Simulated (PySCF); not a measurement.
**Electric field gradients and quadrupole coupling constants**

Compound: Cu(CO)(SiH3), CH3CuOSi (singlet state).
Structure used (PBE0-D3(BJ)/def2-SVP), in Å, numbered top down from 1:
```
atom  x, y, z in Å
Cu1   -0.0207   -0.0043    0.8883
C2    -0.0726    0.0034    2.7629
O3    -0.1092    0.0018    3.8904
Si4    0.0386   -0.0030   -1.4267
H5     1.3831    0.3594   -2.0013
H6    -0.9204    0.9721   -2.0584
H7    -0.2988   -1.3295   -2.0552
```

Field gradients from the PBE0/pcSseg-1 (pcSseg-2 on Cu) density (PySCF, non-relativistic), principal values in atomic units, ordered |Vxx| ≤ |Vyy| ≤ |Vzz|:

| atom | Vxx | Vyy | Vzz |
| --- | --- | --- | --- |
| Cu1 | 0.5816 | 0.5825 | -1.1640 |
| O3 | 0.2872 | 0.2873 | -0.5745 |

Q: Find the asymmetry η = (Vxx − Vyy)/Vzz and the couplings χ = eQV/h (234.96 MHz × Q in barn × V in au), with Q(63Cu) = −0.22 b, Q(17O) = −0.0256 b.

A: 
```tsv
atom	environment	nucleus	η	χzz (MHz)	χxx (MHz)	χyy (MHz)
Cu1	copper bonded to C and Si	63Cu	0.00	60.17	-30.06	-30.11
O3	oxygen bonded to C	17O	0.00	3.455	-1.727	-1.728
```

The gradient is axial or nearly so (η below 0.05) at Cu1 and O3. The tensor is traceless: Vxx + Vyy + Vzz = 0.

Q: What is Vzz at Cu1 in SI units (1 au = 9.71736 × 10²¹ V/m²)?

A: -1.1640 au = -11.311 × 10²¹ V/m².

Q: And the gradient at the other heavy atoms, for which no coupling is worked out here?

A: 
| atom | environment | Vzz (au) | η |
| --- | --- | --- | --- |
| C2 | carbon bonded to Cu and O | -0.864 | 0.00 |
| Si4 | silicon bonded to Cu and 3 H | -0.297 | 0.00 |

Q: What couplings would deuterons (Q(2H) = 0.00286 b) have in place of the hydrogens, at this geometry?

A: 
| atom | bonded to | bond length (Å) | Vzz (au) | η | χzz (kHz) |
| --- | --- | --- | --- | --- | --- |
| H5 | Si4 | 1.506 | 0.1396 | 0.04 | 94 |
| H6 | Si4 | 1.506 | 0.1396 | 0.04 | 94 |
| H7 | Si4 | 1.506 | 0.1398 | 0.04 | 94 |

Geometry: PBE0-D3(BJ)/def2-SVP; no solvent, vibrations or thermal averaging. The small basis limits the accuracy of the gradients. Field gradients at transition-metal nuclei can change strongly with the functional.

These values come from a run that also computed NMR shieldings. Hardware: one thread of an Arm Neoverse V2, no GPU (shared host). Cost: 10 s of wall time.
